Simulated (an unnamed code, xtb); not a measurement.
One start relaxed at several levels (xtb for GFN2-xTB, else the unnamed code in def2-TZVP; correlated levels with the program's default frozen cores; the unnamed code runs restricted): [GeH(SiH3)2]+, start shape: trigonal planar.

```xyz
10

Ge    -0.0475     0.6626    -0.6082
H     -0.1251     1.7438    -1.6007
Si    -1.8372     0.1710     0.6610
H     -2.6617    -0.8509    -0.0221
H     -1.3861    -0.3539     1.9692
H     -2.6438     1.3938     0.8725
Si     1.8608    -0.5000    -0.3590
H      1.8491    -1.6693    -1.2662
H      3.0142     0.3672    -0.6881
H      1.9774    -0.9642     1.0415
```
Charge +1, spin multiplicity 1.

MP2 started from a stationary point reached with PBE-D3(BJ)/def2-TZVP. Bonds are judged by distance (1.2 times the sum of covalent radii, 1.32 for bridging hydrogen, 1.5 where pieces are held stiffly; atoms across a flat four-ring of two O, N, S or halogen bridges, and doubly bridged s-block atoms, are not joined).

```tsv
level	first stationary point	lowering from it (kcal/mol)	final structure	point group	Ge–Si bonds (Å)	Ge–H bonds (Å)	Si–H bonds (Å)	lowest mode (cm⁻¹)	rough cost (core-s, shared machine)
GFN2-xTB	minimum	0.0	same bonds, T-shaped, trans Si/Si	Cs	2.492	1.581	1.468	38	-
PBE-D3(BJ)	minimum	0.0	same bonds, trigonal planar	Cs	2.414	1.556	1.485 to 1.496	24	100
MP2	minimum	0.0	same bonds, trigonal planar	C2v	[?]	[?]	[?]	21	700 (from a pre-relaxed start)
```

Problem. Estimate the withheld MP2 entries.

Solution. 
- MP2, Ge–Si bonds (Å): 2.415
- MP2, Ge–H bonds (Å): 1.532
- MP2, Si–H bonds (Å): 1.468 to 1.473
